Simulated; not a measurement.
Bk10+, configuration [Hg] 5f4.5 6p2 6f0.5 (fractional occupations, a model configuration). All-electron calculation, Dirac Kohn-Sham, LDA (Slater exchange, Perdew-Wang correlation), spin-unpolarised, spherical densities, point nucleus; open shells fill j = l - 1/2 first. Program: a radial shooting solver on a logarithmic mesh with Libxc functionals.

Normalised radial functions P(r) = r R(r) (large component), r in bohr:

```
   r/bohr * 5d5/2, o 6p1/2, + 5f7/2 (the largest magnitude, 1.21, reaches the edge; | marks zero, & curves that meet)
 0.001731                             &o
 0.002709                             &o
 0.004274                             & o
  0.00669                             & o
  0.01056                             &   o
  0.01652                             +*   o
  0.02586                             +  * o
   0.0408                             |+o   *
  0.06386                         o   | +        *
   0.1007                       o     |     +    *
   0.1577                          *  |  o       +
   0.2488            *                |        o   +
   0.3894                     o      *+
   0.6144          +         o        |                          *
   0.9616     +                       |                 o    *
    1.517                +            |     *             o
    2.375                           + *    o
    3.747                             &
    5.864                             &
```

5d5/2: eigenvalue -272.68 eV, 2 radial nodes at r = 0.148, 0.397 bohr, <r> = 0.783 bohr, 90 % of the charge inside 1.13 bohr. 6p1/2: eigenvalue -171.79 eV, 4 radial nodes at r = 0.0477, 0.142, 0.327, 0.722 bohr, <r> = 1.29 bohr, 90 % of the charge inside 1.81 bohr. 5f7/2 (empty): eigenvalue -151.38 eV, 1 radial node at r = 0.393 bohr, <r> = 0.988 bohr, 90 % of the charge inside 1.48 bohr.

The run behind this took 0.29 s (wall time) on one thread (processor not recorded).
